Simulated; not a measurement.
Values are calculated unless marked as measured or tabulated.
All-electron atom: In in [Kr] 4d10 5s1 5p2 (not the ground configuration).

Level of theory: scalar-relativistic Kohn-Sham, PBE, spin-polarised, spherical densities, finite nucleus; open shells are filled with parallel spins first (spin-orbit coupling, left out, can overturn this in heavy ions); Fermi nuclear charge, rms radius 4.6156 fm (a radial shooting solver on a logarithmic mesh with Libxc functionals).

Energy parts (hartree):
| part | energy |
|---|---|
| total | -5881.33060 |
| kinetic | 6129.82325 |
| electron-nucleus | -14218.26073 |
| Hartree | 2366.60621 |
| exchange-correlation | -159.49933 |

Orbitals (lengths in bohr, moments of r in powers of bohr; r(max) is where P^2 peaks):
orbital,occ.,eigenvalue (hartree),r(max),<r^4>
1s up,1,-1019.943,0.01922,3.718e-06
1s down,1,-1019.941,0.01922,3.718e-06
2s up,1,-152.7555,0.1086,0.0006514
2s down,1,-152.7551,0.1086,0.0006514
2p up,3,-137.1148,0.08692,0.0004680
2p down,3,-137.1138,0.08692,0.0004680
3s up,1,-29.02516,0.3155,0.02951
3s down,1,-29.02350,0.3155,0.02950
3p up,3,-23.90251,0.3088,0.03133
3p down,3,-23.90073,0.3088,0.03133
3d up,5,-15.94879,0.2583,0.02900
3d down,5,-15.94732,0.2582,0.02899
4s up,1,-4.44631,0.7698,0.9943
4s down,1,-4.44289,0.7699,0.9896
4p up,3,-2.92085,0.8161,1.488
4p down,3,-2.91634,0.8162,1.469
4d up,5,-0.73661,0.9319,5.632
4d down,5,-0.72200,0.9300,5.123
5s up,1,-0.35950,2.152,89.90
5s down,0,-0.28831,2.116,85.38
5p up,2,-0.13777,2.753,332.0

The highest occupied level is 5p up at -3.749 eV. The configuration is held as typed, so some empty levels lie below it. The density falls to 0.001 e/bohr^3 at r = 4.79 bohr.

Cost: the run behind this needed 0.25 s (wall time) on one thread (processor not recorded).
